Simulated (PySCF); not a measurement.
Gas-phase reaction: 2 SnO2 + 3 C4H6 (butadiene) = Sn2O2 + 6 H + 2 C6H5OH (phenol)

Energies from PySCF, thermal terms from the rigid-rotor harmonic-oscillator model, ideal gas at 1 bar. † marks an energy on the PBE0/def2-TZVP geometry and frequencies. Open shells (unrestricted): H (multiplicity 2); the rest are closed-shell singlets. B3LYP is the form with VWN-RPA correlation. Sn: scalar-relativistic def2 core potential, no spin-orbit coupling. SnO2, Sn2O2: computed as isolated molecules; such fragments, hydroxides, amides, oligomers or adducts are transient or little studied in the gas. The harmonic model lacks anharmonicity and excited electronic states, which grow with temperature; levels with a mode under 35 cm⁻¹ are left out. Internal rotation in C4H6 (butadiene), C6H5OH (phenol) is treated as a harmonic vibration of one conformer, which makes the entropy rough.

| level | ΔE electronic, kJ | ΔH°(298 K), kJ | ΔS°(298 K), J/K | ΔG°(1600 K), kJ |
|---|---|---|---|---|
| B3LYP/def2-TZVP† | 608 | 497 | 285 | -46 |
| BLYP/def2-TZVP† | 695 | 584 | 285 | 41 |
| HF/def2-TZVP† | 139 | 28 | 285 | -515 |
| M06-2X/def2-TZVP† | 473 | 362 | 285 | -181 |
| PBE/def2-TZVP† | 570 | 458 | 285 | -85 |
| PBE0/def2-SVP† | 321 | 210 | 285 | -333 |
| LDA/def2-TZVP† | 540 | 428 | 285 | -115 |
| ωB97M-V/def2-TZVP† | 490 | 379 | 285 | -164 |
| ωB97X-V/def2-TZVP† | 497 | 385 | 285 | -157 |
ΔH° is lowest at HF/def2-TZVP† and highest at BLYP/def2-TZVP†. No reference value is set beside these.
